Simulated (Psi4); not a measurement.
Method: SAPT0/jun-cc-pVDZ, frozen core run with Psi4.

Psi4 input:

```
molecule {
0 1
F 0.69824619 -0.00000000 0.00000000
F -0.69824619 0.00000000 -0.00000000
--
0 1
F 0.68701315 2.91745450 -0.50237978
Cl 2.28884472 3.27027543 -0.55038554
units angstrom
symmetry c1
no_reorient
no_com
}
set basis jun-cc-pvdz
set scf_type df
set freeze_core true
energy('sapt0')
```

Part of the output:

```
    SAPT Results
  --------------------------------------------------------------------------------------------------------
    Electrostatics                 -0.23676335 [mEh]      -0.14857125 [kcal/mol]      -0.62162210 [kJ/mol]
      Elst10,r                     -0.23676335 [mEh]      -0.14857125 [kcal/mol]      -0.62162210 [kJ/mol]

    Exchange                        0.83192635 [mEh]       0.52204167 [kcal/mol]       2.18422233 [kJ/mol]
      Exch10                        0.83192635 [mEh]       0.52204167 [kcal/mol]       2.18422233 [kJ/mol]
      Exch10(S^2)                   0.83159513 [mEh]       0.52183382 [kcal/mol]       2.18335271 [kJ/mol]

    Induction                      -0.02962630 [mEh]      -0.01859078 [kcal/mol]      -0.07778384 [kJ/mol]
      Ind20,r                      -0.18242619 [mEh]      -0.11447416 [kcal/mol]      -0.47895990 [kJ/mol]
      Exch-Ind20,r                  0.17423182 [mEh]       0.10933212 [kcal/mol]       0.45744558 [kJ/mol]
      delta HF,r (2)               -0.02143193 [mEh]      -0.01344874 [kcal/mol]      -0.05626952 [kJ/mol]

    Dispersion                     -0.46384938 [mEh]      -0.29106988 [kcal/mol]      -1.21783637 [kJ/mol]
      Disp20                       -0.49817254 [mEh]      -0.31260799 [kcal/mol]      -1.30795183 [kJ/mol]
      Exch-Disp20                   0.03432317 [mEh]       0.02153811 [kcal/mol]       0.09011546 [kJ/mol]
      Disp20 (SS)                  -0.24908627 [mEh]      -0.15630400 [kcal/mol]      -0.65397592 [kJ/mol]
      Disp20 (OS)                  -0.24908627 [mEh]      -0.15630400 [kcal/mol]      -0.65397592 [kJ/mol]
      Exch-Disp20 (SS)              0.01692680 [mEh]       0.01062173 [kcal/mol]       0.04444132 [kJ/mol]
      Exch-Disp20 (OS)              0.01739636 [mEh]       0.01091638 [kcal/mol]       0.04567414 [kJ/mol]

  Total HF                          0.56553670 [mEh]       0.35487964 [kcal/mol]       1.48481639 [kJ/mol]
  Total SAPT0                       0.10168732 [mEh]       0.06380976 [kcal/mol]       0.26698002 [kJ/mol]
```
